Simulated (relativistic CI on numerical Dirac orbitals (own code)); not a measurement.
Sensitivity of the levels of Rg¹⁰⁺ to α and to the nuclear radius

Calculated at this level of theory: Dirac-Coulomb-Breit CI, separate exchange-only KLI orbitals for each configuration, derivatives by finite differences, unscaled Slater integrals, QED left out (own radial code, finite nucleus).

CI space (outside the closed core [Xe] 4f14 5d10 5f14 6s2): 6p⁶6d, 6p⁶7s, 6p⁶6f, 6p⁶7p, 6p⁵6d², 6p⁶7d, 6p⁵6d6f. Double excitations out of closed p, d and f shells are left out; levels of such configurations are missing from the list, as are those of other unlisted configurations, and high levels can miss mixing partners.

With x = (α/α₀)² − 1 an excitation energy changes as ω = ω₀ + qx; K = 2q/ω₀ is the relative enhancement. Terms are leading LS components, so labels can repeat. The field-shift factor is F = δν/δ⟨r²⟩ for the transition from the lowest level.

Lowest level 6p⁶6d ²D3/2.

| Level | ω₀ (cm⁻¹) | q (cm⁻¹) | K | F (GHz/fm²) |
| --- | --- | --- | --- | --- |
| 6p⁶6d ²D5/2 | 36543 | 29980 | 1.64 | 43.5 |
| 6p⁶7s ²S1/2 | 157131 | -261000 | -3.32 | 2040 |
| 6p⁶7p ²P°1/2 | 269960 | -219700 | -1.63 | 552 |
| 6p⁶7p ²P°3/2 | 375684 | -35020 | -0.186 | 203 |
| 6p⁵6d² ⁴D°1/2 | 378552 | 22510 | 0.119 | 153 |
| 6p⁵6d² ⁴D°3/2 | 379189 | 19040 | 0.1 | 151 |
| 6p⁵6d² ⁴F°5/2 | 388842 | 20180 | 0.104 | 155 |
| 6p⁵6d² ⁴G°7/2 | 395489 | 18510 | 0.0936 | 152 |
| 6p⁵6d² ⁴D°5/2 | 409191 | 44420 | 0.217 | 190 |
| 6p⁵6d² ⁴P°3/2 | 413451 | 23560 | 0.114 | 157 |
| 6p⁵6d² ⁴D°7/2 | 417812 | 45330 | 0.217 | 192 |
| 6p⁵6d² ⁴G°9/2 | 420021 | 47940 | 0.228 | 194 |
| 6p⁶6f ²F°5/2 | 422154 | 26810 | 0.127 | 187 |

At this charge energies of transitions that change n are usually good to better than 1 %, and those within a shell (Δn = 0) to a few per cent. Levels and lines within the n = 5 or 6 shells can be off by up to 10 % or somewhat more, and those that change n by about 2 %, since core polarisation is missing.
